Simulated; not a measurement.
Values are calculated unless marked as measured or tabulated.
The astatine ion At2+ inside a hard spherical wall (all orbitals vanish at R), configuration held at [Hg] 6p3 and not refilled when levels cross. Level of theory: scalar-relativistic Kohn-Sham, PBE, spin-polarised, spherical densities, finite nucleus; open shells are filled with parallel spins first (spin-orbit coupling, left out, can overturn this in heavy ions); Fermi nuclear charge, rms radius 5.5391 fm (a radial shooting solver on a logarithmic mesh with Libxc functionals). Eigenvalues in eV for spin up, with the zero of energy where the potential of the charges vanishes at infinity; a dash marks a level that is unbound or too diffuse for the functional's potential to be trusted. A positive occupied level is held by the wall or, in an anion where self-interaction has pushed it up, behind a barrier. The pressure on the wall is -dE/dV.

| R (bohr) | E (hartree) | kinetic (hartree) | e(5p) | e(5d) | e(6s) | e(6p) | e(7s, empty) | e(6d, empty) | pressure (GPa) |
|---|---|---|---|---|---|---|---|---|---|
| free | -22858.9295 | 26096.324 | -135.93 | -58.729 | -38.037 | -24.017 | -11.511 | -10.695 | 0 |
| 15 | -22858.9295 | 26096.324 | -135.93 | -58.729 | -38.037 | -24.017 | -11.511 | -10.695 | < 0.0001 |
| 10 | -22858.9295 | 26096.324 | -135.93 | -58.729 | -38.037 | -24.017 | -11.494 | -10.689 | < 0.0001 |
| 8 | -22858.9295 | 26096.325 | -135.92 | -58.726 | -38.035 | -24.015 | -11.298 | -10.611 | 0.00414 |
| 6 | -22858.9256 | 26096.370 | -135.79 | -58.602 | -37.937 | -23.901 | -9.393 | -9.795 | 0.535 |
| 4 | -22858.7130 | 26097.837 | -133.10 | -56.056 | -35.787 | -20.788 | 7.893 | -1.695 | 61.7 |
| 3 | -22857.3479 | 26104.849 | -125.27 | -48.819 | -27.193 | -7.963 | 53.723 | 21.449 | 849 |
| 2.5 | -22854.2887 | 26118.627 | -114.79 | -38.818 | -11.312 | 14.276 | 117.11 | 55.191 | 3920 |
| 2 | -22843.4750 | 26162.660 | -91.047 | -13.706 | 37.190 | 77.181 | 266.47 | 137.86 | 23300 |
| 1.5 | -22795.9745 | 26331.022 | -23.888 | 66.316 | 214.42 | 285.68 | 686.35 | 377.64 | 201000 |

Time and hardware: 10 timed runs behind this took 0.38 to 0.42 s of wall time each (median 0.39 s), on one thread (processor not recorded).
